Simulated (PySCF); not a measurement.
**Indirect couplings**

Molfile (atoms numbered from 1):
```
C5H10GeO
     RDKit          3D

 17 16  0  0  0  0  0  0  0  0999 V2000
   -1.5431    1.7841    0.1661 C   0  0  0  0  0  0  0  0  0  0  0  0
   -1.6576    0.4576    0.2468 C   0  0  0  0  0  0  0  0  0  0  0  0
   -1.0681   -0.5261   -0.7246 C   0  0  0  0  0  0  0  0  0  0  0  0
   -0.3813   -1.6887   -0.0691 C   0  0  0  0  0  0  0  0  0  0  0  0
    0.9433   -1.8504    0.0445 C   0  0  0  0  0  0  0  0  0  0  0  0
    1.8975   -1.0083   -0.4032 O   0  0  0  0  0  0  0  0  0  0  0  0
    2.1642    0.6647    0.2051 Ge  0  0  0  0  0  4  0  0  0  0  0  0
   -2.0082    2.4435    0.9036 H   0  0  0  0  0  0  0  0  0  0  0  0
   -0.9836    2.2614   -0.6452 H   0  0  0  0  0  0  0  0  0  0  0  0
   -2.2268    0.0233    1.0787 H   0  0  0  0  0  0  0  0  0  0  0  0
   -0.3778   -0.0095   -1.4109 H   0  0  0  0  0  0  0  0  0  0  0  0
   -1.8862   -0.9204   -1.3558 H   0  0  0  0  0  0  0  0  0  0  0  0
   -1.0064   -2.4841    0.3481 H   0  0  0  0  0  0  0  0  0  0  0  0
    1.3477   -2.7641    0.5012 H   0  0  0  0  0  0  0  0  0  0  0  0
    1.5511    1.6542   -0.7981 H   0  0  0  0  0  0  0  0  0  0  0  0
    3.6925    0.8128    0.2481 H   0  0  0  0  0  0  0  0  0  0  0  0
    1.5166    0.7676    1.5933 H   0  0  0  0  0  0  0  0  0  0  0  0
  1  2  2  0
  2  3  1  0
  3  4  1  0
  4  5  2  0
  5  6  1  0
  6  7  1  0
  1  8  1  0
  1  9  1  0
  2 10  1  0
  3 11  1  0
  3 12  1  0
  4 13  1  0
  5 14  1  0
  7 15  1  0
  7 16  1  0
  7 17  1  0
M  END
```

Method: B3LYP/pcJ-1 (pcSseg-1 on Ge) (without the spin–dipole term)//PBE0-D3(BJ)/def2-SVP, PySCF 2.14.0 with density-fitted response routines; isolated molecule, single conformer, non-relativistic. Couplings are averaged over pairs made equivalent by symmetry, fast rotation or ring inversion, so a value needn't be that of the named pair in this geometry, while other rotamers aren't included; one pair stands for each set, and the list holds a selection of those of at least 0.8 Hz over up to four bonds, among pairs with at least one C or H atom (others weren't computed).

Isotopes: ¹³C, ¹H, ¹⁷O. Couplings to quadrupolar nuclei such as 17O and 33S are rarely resolved in practice.

```tsv
pair	bonds	J (Hz)
C1, C2	1	76.4
C1, H8	1	168.7
C1, H9	1	?
C2, C3	1	44.7
C2, H10	1	161.2
C3, C4	1	46.4
C3, H11	1	132.4
C4, C5	1	?
C4, H13	1	?
C5, O6	1	25.7
C5, H14	1	189.9
C1, C3	2	?
C2, H11	2	?
C3, C5	2	-1.2
C4, H11	2	-6.8
C5, H13	2	7.6
O6, H14	2	?
H8, H9	2	2.5
C2, C5	3	?
C3, H9	3	7.6
O6, H13	3	-4.5
H9, H10	3	18.3
H13, H14	3	7.2
C2, H14	4	?
H9, H11	4	-2.1
H11, H14	4	-1.6
```

Estimate the withheld couplings, with signs.

Answers


- ¹J(C1,H9) = 163.7 Hz (bond length 1.095 Å, sp2 carbon)
- ¹J(C4,C5) = 85.6 Hz (bond length 1.339 Å)
- ¹J(C4,H13) = 166.4 Hz (bond length 1.094 Å, sp2 carbon)
- ²J(C1,C3) = 1.0 Hz (angle at C2 125°)
- ²J(C2,H11) = -7.3 Hz (mean over equivalent pairs that range from -10.3 to -4.3 Hz in this conformer)
- ²J(O6,H14) = -19.3 Hz (angle at C5 113°)
- ³J(C2,C5) = 3.8 Hz (dihedral angle 104°)
- ⁴J(C2,H14) = -2.1 Hz

Relativistic effects of the heavier atoms present are left out.

The PySCF run behind this (17 atoms in its input) needed 2.1 min (wall time) on one thread of Arm Neoverse V1, with a peak memory of 1.3 GiB. The host was shared with other jobs, which can slow a run.
